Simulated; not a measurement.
Ti(C5H4Me)2(NCO)2 (C₁₄H₁₄N₂O₂Ti). Total charge 0; triplet. Geometry PBE-D4/def2-SVP, that of the neutral singlet; atoms count from 1.

```tsv
atom	x (Å)	y (Å)	z (Å)
Ti1	0.246	0.162	-0.062
C2	-0.434	0.516	2.250
C3	0.309	-0.116	3.385
C4	-0.178	1.795	1.657
C5	-1.105	2.005	0.605
C6	-1.947	0.848	0.528
C7	-1.541	-0.049	1.551
H8	0.473	-1.196	3.198
H9	-0.265	-0.022	4.331
H10	1.295	0.360	3.543
H11	0.628	2.478	1.948
H12	-1.168	2.896	-0.030
H13	-2.777	0.691	-0.171
H14	-1.972	-1.037	1.741
C15	-0.376	-0.490	-2.315
C16	-1.385	-1.558	-2.608
C17	-0.634	0.901	-2.158
C18	0.606	1.576	-1.929
C19	1.642	0.602	-1.988
C20	1.045	-0.665	-2.197
H21	-1.053	-2.548	-2.239
H22	-1.543	-1.649	-3.704
H23	-2.368	-1.331	-2.150
H24	-1.622	1.372	-2.219
H25	0.742	2.652	-1.766
H26	2.708	0.789	-1.826
H27	1.571	-1.626	-2.225
N28	2.039	0.365	0.702
C29	3.043	0.526	1.361
O30	4.039	0.676	2.000
N31	0.109	-1.774	0.239
C32	-0.006	-2.980	0.260
O33	-0.119	-4.168	0.289
```

Single mean-field runs in def2-TZVP are fitted with def2-universal-jkfit. At PBE0-D4/def2-TZVP a singlet of charge 0 lies 2.26 eV below the triplet at the same geometry.

(1) Estimate the Mulliken populations of the heavy atoms from the PBE0/def2-TZVP orbitals of the program.

(2) Where does the spin sit?

(3) And the Mayer bond orders between bonded heavy atoms (over 0.3)?

Results:

(1) 
```
atom  charge (e)  spin (α − β)  d electrons
 Ti1        0.38          0.97         2.70
  C2        0.13          0.27            –
  C3       -0.43         -0.01            –
  C4       -0.12         -0.05            –
  C5       -0.16          0.12            –
  C6       -0.14          0.07            –
  C7       -0.15         -0.02            –
 C15        0.10         -0.04            –
 C16       -0.44          0.00            –
 C17       -0.22          0.13            –
 C18       -0.13          0.01            –
 C19       -0.13          0.03            –
 C20       -0.08          0.18            –
 N28       -0.26          0.03            –
 C29        0.19          0.05            –
 O30       -0.31          0.10            –
 N31       -0.26          0.02            –
 C32        0.20          0.05            –
 O33       -0.31          0.09            –
```
Mulliken values and Mayer orders depend strongly on the basis.

(2) Summed by element: Ti 0.97, C 0.78, H 0.01, N 0.05, O 0.19, of 2 unpaired in all. Largest on single atoms: Ti1 0.97, C2 0.27, C20 0.18.

(3) Ti1–C17 0.31 (2.39 Å); Ti1–N28 0.80 (1.96 Å); Ti1–N31 0.79 (1.96 Å); C2–C3 0.96 (1.50 Å); C2–C4 1.19 (1.43 Å); C2–C7 1.18 (1.43 Å); C4–C5 1.37 (1.42 Å); C5–C6 1.13 (1.43 Å); C6–C7 1.39 (1.42 Å); C15–C16 0.94 (1.50 Å); C15–C17 1.23 (1.42 Å); C15–C20 1.23 (1.44 Å); C17–C18 1.15 (1.43 Å); C18–C19 1.38 (1.42 Å); C19–C20 1.26 (1.42 Å); N28–C29 2.16 (1.21 Å); C29–O30 1.99 (1.19 Å); N31–C32 2.15 (1.21 Å); C32–O33 2.00 (1.19 Å).
